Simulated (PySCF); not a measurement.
All values below come from PBE-D3(BJ)/def2-TZVP // TPSSh-D3(BJ)/def2-TZVP (PySCF). All species are isolated molecules in the gas phase. One relaxed conformer stands for a flexible species; it need not be the lowest. Excitations are Tamm–Dancoff values on a coarser integration grid. The basis has no diffuse functions, so Rydberg states are missing or too high.

Reference species (SMILES): `[H]/[O+]=C/SC` (C–S–C–O torsion 0°) (charge +1, multiplicity 1).

S1–T1 gap (TDA): 2.34 eV
T1 excitation (TDA): 3.46 eV
brightest of the four lowest singlets (TDA): 6.06 eV

Changed species: `C(/B)=[O+]/[H]` (X = boryl, proton added; the reference has X = methylthio, proton added).

**Question.** Predict the effect on the S1–T1 gap (TDA), T1 excitation (TDA) and brightest of the four lowest singlets (TDA).

**Answer.** the S1–T1 gap (TDA) falls by 1.45 eV, to 0.89 eV; the T1 excitation (TDA) goes up by 0.86 eV, to 4.32 eV; the brightest of the four lowest singlets (TDA) goes up by 0.31 eV, to 6.37 eV.
